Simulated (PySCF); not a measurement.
Frontier levels across methods

Compound: C4H7NSi.
Cartesian coordinates in Å at the PBE0-D3(BJ)/def2-SVP level; atoms count from 1:
```
atom  x, y, z in Å
C1     2.3147    0.2293   -1.2503
C2     1.8047    0.0353   -0.1679
C3     1.1316   -0.2056    1.0926
Si4   -0.6936   -0.6299    0.8157
N5    -1.4534    0.8092    0.1646
C6    -1.9195    0.9185   -1.0027
H7     2.7833    0.4043   -2.2006
H8     1.6132   -1.0293    1.6467
H9     1.1743    0.6890    1.7373
H10   -1.3331   -0.9345    2.1279
H11   -0.7971   -1.8151   -0.0984
H12   -2.3547    1.8760   -1.3468
H13   -1.9387    0.0984   -1.7532
```

Basis pcSseg-1 throughout (PySCF), one geometry. Geometry: PBE0-D3(BJ)/def2-SVP, one conformer, isolated molecule.

Task: How do the orbital energies, the gap and the dipole change with the method?

Result: 
```tsv
method	kind	HOMO (eV)	LUMO (eV)	gap (eV)	μ (D)	SCF cycles
BLYP	GGA	-5.65	-1.89	3.76	0.90	16
OPBE	GGA	-5.75	-1.95	3.80	0.92	16
PBE	GGA	-5.76	-2.05	3.71	0.91	16
B97-D	GGA	-5.78	-1.93	3.85	0.95	16
LDA	LDA	-5.84	-2.29	3.55	0.94	15
BP86	GGA	-5.88	-2.14	3.74	0.94	16
KT2	GGA	-5.90	-1.98	3.92	0.94	16
KT3	GGA	-5.92	-1.95	3.97	0.92	16
B97-2	global hybrid	-6.92	-0.98	5.94	1.08	14
B3LYP	global hybrid	-6.94	-1.16	5.79	1.05	15
PBE0	global hybrid	-7.17	-0.92	6.25	1.09	14
mPW1PW91	global hybrid	-7.21	-0.93	6.28	1.11	14
BHandHLYP	global hybrid	-8.46	0.33	8.78	1.23	13
CAM-B3LYP	range-separated hybrid	-8.56	0.32	8.88	1.14	13
wB97X-D	range-separated hybrid	-9.08	0.96	10.03	1.17	14
LC-wPBE	range-separated hybrid	-9.91	1.53	11.44	1.24	13
HF	Hartree–Fock	-10.06	3.21	13.27	1.47	11
```

The HOMO spans 4.41 eV, from BLYP down to HF, and the gap runs from 3.55 eV (LDA) to 13.27 eV (HF). Over the methods BLYP (0 %), OPBE (0 %), PBE (0 %), B97-D (0 %), LDA (0 %), BP86 (0 %), KT2 (0 %), KT3 (0 %), B97-2 (21 %), B3LYP (20 %), PBE0 (25 %), mPW1PW91 (25 %), BHandHLYP (50 %), HF (100 %), a straight line through the gap against the share of exact exchange rises by 0.96 eV for each 10 % (correlation coefficient 0.999). The dipole ranges from 0.90 D (BLYP) to 1.47 D (HF). This basis has no diffuse functions.

Timing: 17 timed runs behind this (inputs of 13 atoms) took 12 to 24 s of wall time each (median 21 s), on one thread of Arm Neoverse V1. Among them: HF/pcSseg-1 NMR shielding, 12 s; B97-2/pcSseg-1 NMR shielding, 15 s; B3LYP/pcSseg-1 NMR shielding, 17 s; BP86/pcSseg-1 NMR shielding, 21 s; KT3/pcSseg-1 NMR shielding, 21 s; LC-wPBE/pcSseg-1 NMR shielding, 24 s. Each time covers all that its run computed. The hosts were shared, so the times are rough.
